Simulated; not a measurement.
Molecule: C₂H₆, net charge 1, doublet state. It need not be the lowest isomer of its formula. 
Structure (B3LYP-D3(BJ)/def2-TZVP minimum search):
```
C
H 1 1.0852
H 1 1.0852 2 118.33
H 1 1.0852 2 118.33 3 -154.61
C 1 1.9838 2 97.47 4 -102.70
H 5 1.0852 1 97.47 2 180.00
H 5 1.0852 6 118.33 1 102.70
H 5 1.0852 6 118.33 7 154.61
```
Charge +1, spin multiplicity 2.

Task: Give the harmonic wavenumbers at B3LYP-D3(BJ)/def2-TZVP (finite differences of forces, unscaled).

Result: 206, 318, 319, 404, 634, 634, 1222, 1259, 1409, 1409, 1425, 1425, 3059, 3070, 3224, 3224, 3245, 3245 cm⁻¹. Zero-point energy 42.5 kcal/mol.

Task: From these and the geometry, give the ideal-gas thermochemistry at 298.15 K and 1 atm (rigid rotor, harmonic oscillator).

Result: Point group D3d, rotational symmetry number 6. Rotational constants 72.18, 14.48, 14.48 GHz. S(trans) 36.14, S(rot) 17.03, S(vib) 6.59, S(elec, spin only) 1.38, S 61.1 cal/(mol K). H(298) - H(0) 3.62 kcal/mol; G - E(el) 27.9 kcal/mol.
